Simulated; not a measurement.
PBE against CCSD(T) for [AlH3]+, multiplicity 2. Each level is taken at its own relaxed geometries (where no basis is named, def2-TZVP; correlated levels with the program's default frozen cores; DFT functionals carry a dispersion term only where D3 is named).

The structure compared is the lowest at CCSD(T) among those that both levels reach and that pass the checks made (modes over 15 cm⁻¹, clear bonding, no singlet with degenerate open orbitals and, where defined, T1 under 0.022 for singlets or 0.03 for open shells and <S²> within 0.1 of the pure value). Its geometry at CCSD(T):

```xyz
4

Al    -0.0429     0.3129    -0.0512
H      0.5228    -0.8878     0.9667
H     -0.2502     1.8248    -0.2986
H     -0.2297    -1.2501    -0.6169
```
Charge +1, spin multiplicity 2.

```csv
quantity,PBE,MP2,CCSD(T),PBE − CCSD(T)
shortest Al–H bond (Å),1.559,1.539,1.546,+0.013
longest Al–H bond (Å),1.684,1.661,1.673,+0.012
highest mode (cm⁻¹),2027,2152,2098,-72
harmonic zero-point energy (kcal/mol),9.09,9.52,9.33,-0.23
```

The ab initio and DFT runs are unrestricted. Only some starts were tried; other isomers or loose complexes may lie lower. Modes are matched by rank, not by symmetry. 

CCSD(T) is a level with limits of its own, so these are differences from it and not errors. Differences are taken before rounding.
Like structures have the same bonds, angles within 12° and torsions within 30°; open shells and d-metal species must also agree within 0.045 Å and 12 % in the top mode, and such a diatomic may not be both longer by over 0.015 Å and stiffer by over 3 % at one level, to screen out the grossest mismatches of electronic state.
Bonds are judged by distance (1.2 times the sum of covalent radii, 1.32 for bridging hydrogen, 1.5 where pieces are held stiffly; atoms across a flat four-ring of two O, N, S or halogen bridges, and doubly bridged s-block atoms, are not joined).
